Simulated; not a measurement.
The numbers below are computed, except where a source is named.
Problem. Coherent X-ray form factor from a spherical all-electron density. Code: a radial shooting solver on a logarithmic mesh with Libxc functionals. Model: scalar-relativistic Kohn-Sham, BLYP, spin-polarised, spherical densities, finite nucleus; Fermi nuclear charge, rms radius of each element as measured or else 0.836 A^(1/3) + 0.57 fm.

| sin(theta)/lambda (1/angstrom) | f0 (electrons) |
|---|---|
| 0.05 | 69.808 |
| 0.1 | 69.238 |
| 0.15 | 68.309 |
| 0.2 | 67.051 |
| 0.25 | 65.503 |
| 0.3 | 63.711 |
| 0.4 | 59.593 |
| 0.5 | 55.096 |
| 0.6 | 50.563 |
| 0.8 | 42.272 |
| 1 | 35.535 |
| 1.25 | 29.037 |
| 1.5 | 24.077 |
| 2 | 17.576 |

The species is in the configuration that NIST lists as its ground one. Which atom or ion scatters so?

Solution. The uranium ion U22+, [Xe] 4f14 5d2. Extrapolating in s^2 from the first two rows gives f0(0) = 70.0, near the electron count 70; among species with that count, the fall with angle is slower the higher Z, and the table is that of Z = 92.

Timing: the run behind this took 0.29 s of wall time on one thread (processor not recorded).
